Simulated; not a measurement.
All-electron atom: neutral antimony in [Kr] 4d10 5s2 5p2 6p1 (not the ground configuration). All-electron calculation, scalar-relativistic Kohn-Sham, LDA (Slater exchange, Perdew-Zunger correlation), spin-polarised, spherical densities, finite nucleus; open shells are filled with parallel spins first (spin-orbit coupling, left out, can overturn this in heavy ions); Fermi nuclear charge, rms radius 4.6802 fm. Program: a radial shooting solver on a logarithmic mesh with Libxc functionals.

Local quantities along the radius. ELF = 1/(1 + alpha^2) is the electron localisation function; alpha = (tau - tau_W)/tau_unif compares the Pauli kinetic energy density with that of the uniform gas (summed over spins). tau is taken from the large components.

```
   r/bohr * ELF (the largest magnitude, 0.999, reaches the edge; | marks zero)
 0.001903 |                                                      *
 0.002642 |                                                      *
 0.003668 |                                                      *
 0.005091 |                                                      *
 0.007068 |                                                      *
  0.00989 |                                                      *
  0.01373 |                                                     *
  0.01906 |                                                  *
  0.02646 |                                      *
  0.03673 |                   *
  0.05099 |                    *
  0.07078 |                                    *
  0.09825 |                                        *
   0.1364 |                       *
   0.1893 |                    *
   0.2628 |                                       *
   0.3649 |                                   *
   0.5106 |         *
   0.7088 |                                    *
   0.9839 |                                      *
    1.366 |                    *
    1.896 |                  *
    2.632 |                                    *
    3.654 |                  *
    5.072 |*
    7.041 |              *
    9.775 |                        *
    13.57 |        *
    18.84 *
```

On this mesh the ELF has minima near r = 0.043, 0.16, 0.51, 1.6, 5.1 bohr, which separate the shells, and maxima near 0.084 (0.75), 0.31 (0.76), 0.83 (0.77), 2.6 (0.68), 8.3 (0.45).

Self-consistent cycle (total energy in hartree, residual of the potential): 1: -6475.405426, 2e+00; 2: -6475.485387, 1e+00; 3: -6475.580157, 4e-02; 4: -6475.580028, 1e-02; 5: -6475.579721, 1e-03; 6: -6475.579637, 2e-04; 7: -6475.579634, 2e-04; 8: -6475.579634, 5e-05; 9: -6475.579634, 4e-06; 10: -6475.579634, 2e-06; 11: -6475.579634, 2e-07; 12: -6475.579634, 8e-09.

The calculation behind this took 0.22 s of wall time on one thread of Intel Xeon Platinum 8488C. The host was shared, so the time is rough.
